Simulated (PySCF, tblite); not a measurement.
Isomers of C6H12BNO. Computed values, GFN2-xTB/tblite, gas phase, harmonic and unscaled. Errors from tens to a few hundred cm⁻¹ against measured bands are possible. Modes of hydrogen on boron can be 10 to 20 % off. One conformer each.

Electronic energies: PBE0-D3(BJ)/def2-SVP at its own geometries (PySCF, gas phase).

```
                          SMILES  electronic energy, lowest = 0 (kJ/mol)
[BH3-][O+]1C[C@@H](C)C[C@@H]1C#N                                   252.0
               CC#CC[C@@H](C)OBN                                    33.7
 [BH3-][O+]1C[C@@H](C)C[C@H]1C#N                                   254.9
               C/C=C\N(C=O)B(C)C                                     0.0
         C[NH2+][B@H-](C)c1ccco1                                    77.5
```

Problem. How do GFN2-xTB zero-point energies change the relative energies?

Solution. 
```csv
SMILES,ZPE (kJ/mol),of it from modes above 1550 cm⁻¹,electronic (kJ/mol),"with ZPE, lowest = 0 (kJ/mol)",lowest mode (cm⁻¹),rings
C/C=C\N(C=O)B(C)C,452.0,237.1,0.0,0.0,46,0
CC#CC[C@@H](C)OBN,452.1,233.2,33.7,33.8,4i,0
C[NH2+][B@H-](C)c1ccco1,460.9,229.7,77.5,86.4,34,1
[BH3-][O+]1C[C@@H](C)C[C@@H]1C#N,452.3,220.3,252.0,252.2,26,1
[BH3-][O+]1C[C@@H](C)C[C@H]1C#N,452.8,220.2,254.9,255.7,39,1
```

The zero-point energies span 8.9 kJ/mol, from `C/C=C\N(C=O)B(C)C` to `C[NH2+][B@H-](C)c1ccco1`. Slightly imaginary modes are left out of the zero-point energy: `CC#CC[C@@H](C)OBN` 3.9i cm⁻¹. The order is unchanged.

Problem. And how do the electronic energies of GFN2-xTB itself compare?

Solution. `C/C=C\N(C=O)B(C)C` 30.5; `CC#CC[C@@H](C)OBN` 0.0; `C[NH2+][B@H-](C)c1ccco1` 75.2; `[BH3-][O+]1C[C@@H](C)C[C@@H]1C#N` 121.8; `[BH3-][O+]1C[C@@H](C)C[C@H]1C#N` 121.0 kJ/mol, lowest = 0. Against the energies above, taken from the same isomer `C/C=C\N(C=O)B(C)C`, the largest difference is 164.4 kJ/mol. The two levels were optimised apart and needn't hold the same conformer.

Problem. What do entropy and thermal enthalpy add at 298.15 K and 1 bar (rigid rotor, harmonic oscillator, one conformer each)?

Solution. 
```
                          SMILES  point group  symmetry number  S (J/(mol K))  H − H(0) (kJ/mol)  ZPE + H − H(0) − TS (kJ/mol)
               C/C=C\N(C=O)B(C)C           C1                1          447.2              33.57                         352.2
         C[NH2+][B@H-](C)c1ccco1           C1                1          415.5              29.28                         366.3
[BH3-][O+]1C[C@@H](C)C[C@@H]1C#N           C1                1          411.8              28.95                         358.5
 [BH3-][O+]1C[C@@H](C)C[C@H]1C#N           C1                1          405.1              28.62                         360.6
```

Not tabulated: `CC#CC[C@@H](C)OBN` (lowest mode only 4i cm⁻¹).

Wall time of the runs with 21 atoms in the input: PBE0-D3(BJ)/def2-SVP geometry optimisation in PySCF (5 runs), 2.4 to 4.4 min each. They ran on one thread of various Arm Neoverse processors. The hosts were shared with other jobs.
